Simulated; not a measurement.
Reactions of `[SH][In]([SH])[Cl]`.

Isolated molecules relaxed with PBE0-D4/def2-TZVP; ΔE leaves out vibrations. CCSD(T)/CBS is the MP2 limit (def2-TZVPP, def2-QZVPP) plus CCSD(T) − MP2 in def2-TZVPP, frozen cores. Functionals use def2-TZVPP. B3LYP here is the variant with VWN-RPA as its local correlation; programs differ in this. def2 core potentials past Kr. For Br, In outer-core shells are correlated without core-valence functions, which leaves a few kJ/mol of doubt a bond. Scalar relativity is left out up to krypton. Each species was taken in one conformer, which may not be the lowest.

```csv
reaction,ωB97M-V (kJ/mol),HF/CBS(def2) (kJ/mol),B3LYP-D4 (kJ/mol)
`[SH][In]([SH])[Cl]` + `[SH][Al]([SH])[Br]` → `[SH][In]([SH])[Br]` + `[SH][Al]([SH])[Cl]`,-21,-21,-21
`[SH][In]([SH])[Cl]` + `O[SiH3]` → `[OH][In]([SH])[Cl]` + `[SiH3]S`,94,110,95
`[SH][In]([SH])[Cl]` + `[OH][In]([Cl])[O][SiH3]` → `[SiH3][O][In]([SH])[Cl]` + `[OH][In]([SH])[Cl]`,-8,-8,-9
`[SH][In]([SH])[Cl]` + `C[N](C)[Zn][Cl]` → `C[N](C)[In]([SH])[Cl]` + `[SH][Zn][Cl]`,-10,-12,-7
`[SH][In]([SH])[Cl]` + `[CH3][AlH][SiH2]C` → `[SH][InH][SH]` + `C[SiH2][Al]([CH3])[Cl]`,-68,-58,-64
`[SH][In]([SH])[Cl]` + `C[SiH](N)[SiH2]O` → `[NH2][In]([SH])[SH]` + `C[SiH](Cl)[SiH2]O`,53,62,54
`[SH][In]([SH])[Cl]` + `CC1OC[SiH2]1` → `[CH3][In]([SH])[Cl]` + `SC1OC[SiH2]1`,95,114,96
`[SH][In]([SH])[Cl]` + `C[O][In]([CH3])[NH2]` → `[CH3][In]([SH])[Cl]` + `C[O][In]([NH2])[SH]`,-6,-6,-7
`[SH][In]([SH])[Cl]` + `[SiH3]OB(S)O[SiH3]` → `[SiH3][O][In]([SH])[Cl]` + `[SiH3]OB(S)S`,111,123,112
```

Give the CCSD(T)/CBS values in the same order. (Best estimate.)

The program gave: -20, 92, -7, -18, -64, 47, 95, -7, 102 kJ/mol.

Largest T1 diagnostic: 0.015, for `[OH][In]([Cl])[O][SiH3]`.

Wall times of runs on species here (4 to 14 atoms): PBE0-D4/def2-TZVPP single point (25 runs), 1 to 8.5 s each on 2 to 8 threads, plus one NVIDIA H100 GPU for 3 of the runs; PBE0-D4/def2-TZVP vibrational analysis (17 runs), 20 s to 6.7 min each on 2 to 8 threads, plus one NVIDIA H100 GPU for one of the runs. They ran on various AMD EPYC, Arm Neoverse and Intel Xeon processors (where recorded). Some hosts and some GPUs were shared, so the times are rough. The program was a development build.
